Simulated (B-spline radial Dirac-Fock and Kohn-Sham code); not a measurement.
# Magnetic form factor of the 4f shell of U⁴²⁺

System: the U⁴²⁺ ion, 1s2 2s2 2p6 3s2 3p6 3d10 4s2 4p6 4d10 4f4.

Level of theory: configuration-average Dirac-Fock orbitals; an atomic code on a B-spline grid. ⟨j_K⟩ is the integral of the 4f radial density with the spherical Bessel function j_K(4πsr), s = sin θ/λ.

Hund's rules give S = 2, L = 6, J = 4 for 4f4, so g = 0.600, and the dipole approximation is F = ⟨j0⟩ + C₂⟨j2⟩ with C₂ = (2 − g)/g = 2.333.

```csv
s (Å⁻¹),⟨j0⟩,⟨j2⟩,⟨j4⟩,⟨j6⟩,F (dipole)
0,1.0000,0.0000,0.0000,0.0000,1.0000
0.05,0.9980,0.0008,0.0000,0.0000,0.9999
0.1,0.9922,0.0031,0.0000,0.0000,0.9995
0.15,0.9825,0.0070,0.0000,0.0000,0.9988
0.2,0.9691,0.0123,0.0001,0.0000,0.9978
0.25,0.9521,0.0190,0.0001,0.0000,0.9964
0.3,0.9317,0.0269,0.0003,0.0000,0.9945
0.35,0.9082,0.0360,0.0005,0.0000,0.9922
0.4,0.8817,0.0461,0.0009,0.0000,0.9893
0.45,0.8526,0.0571,0.0014,0.0000,0.9857
0.5,0.8211,0.0687,0.0021,0.0000,0.9814
0.6,0.7524,0.0934,0.0041,0.0001,0.9703
0.7,0.6780,0.1188,0.0070,0.0003,0.9553
0.8,0.6006,0.1437,0.0112,0.0005,0.9359
0.9,0.5226,0.1668,0.0166,0.0010,0.9119
1,0.4462,0.1873,0.0231,0.0018,0.8831
1.1,0.3733,0.2042,0.0307,0.0028,0.8497
1.2,0.3052,0.2172,0.0393,0.0043,0.8120
1.4,0.1875,0.2307,0.0580,0.0086,0.7259
1.6,0.0972,0.2286,0.0769,0.0149,0.6305
```

Radial moments of the shell: ⟨r²⟩ = 0.1064, ⟨r⁴⟩ = 0.01802, ⟨r⁶⟩ = 0.004462 in powers of bohr.

Values without a named source are computed, but for edge energies of neutral atoms, which are taken from tables.
